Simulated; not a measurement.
## Relative stability

The two ends of one reaction step of C$_{2}$H$_{8}$BF, closed shell (PBE0-D4/def2-TZVP).

A:

B1  (-0.092, 0.260, 1.138)
C2  (-0.114, -0.805, 0.008)
C3  (-0.685, -0.376, -1.338)
H4  (-0.882, 1.162, 1.158)
H5  (0.579, 0.078, 2.123)
H6  (1.964, 1.684, 1.245)
F7  (1.613, 1.652, 0.391)
H8  (0.862, -1.288, -0.109)
H9  (-0.751, -1.597, 0.447)
H10  (-1.681, 0.057, -1.222)
H11  (-0.053, 0.385, -1.802)
H12  (-0.761, -1.212, -2.039)
(Å)

B:

B1  (-0.103, 1.128, 2.002)
C2  (0.344, -0.954, -0.395)
C3  (-0.248, -0.212, -1.580)
H4  (-1.221, 0.739, 2.184)
H5  (0.860, 0.702, 2.572)
H6  (1.252, -0.466, -0.031)
F7  (0.074, 2.111, 1.141)
H8  (0.612, -1.981, -0.655)
H9  (-0.368, -1.014, 0.434)
H10  (-0.507, 0.816, -1.317)
H11  (0.459, -0.169, -2.412)
H12  (-1.155, -0.701, -1.943)
(Å)

Basis: def2-TZVPP; cores frozen in the correlated methods. B3LYP uses VWN-RPA correlation.

Task: Which structure is lower at CCSD(T), and by how much? (To be estimated.)

Result: The calculation gives: B, by 33.35 kcal/mol (electronic energy, against the other). By their contacts, A is a complex of C₂H₇B ([BH2][CH2][CH3]) + HF and B is a complex of BH₂F ([BH2][F]) + C₂H₆ (CC).

All methods give the same order:

```tsv
method	E(B) − E(A) (kcal/mol)
SPW92	-29.10
PBE-D4	-31.58
BLYP-D4	-34.45
r2SCAN-D4	-32.86
B97M-V	-33.48
PBE0-D4	-31.93
B3LYP-D4	-34.61
r2SCAN0-D4	-32.91
BHLYP-D4	-35.35
CAM-B3LYP-D4	-34.74
wB97X-V	-33.38
wB97M-V	-32.82
B2PLYP	-34.80
PBE-QIDH	-32.59
RPA on PBE	-34.29
HF	-38.90
MP2	-32.97
CCSD	-33.87
CCSD(T)	-33.35
```

No T1 diagnostic of these runs exceeds 0.011.

Labels in which every atom is bracketed show which atoms are joined, not bond orders.

For scale, one of the runs: CCSD(T)/def2-TZVPP, 236 basis functions (an equivalent command: `dft run in.yaml --threads 4`). Hardware: 4 CPU threads, shared host. Wall time 110 s; peak host memory 4.6 GiB.
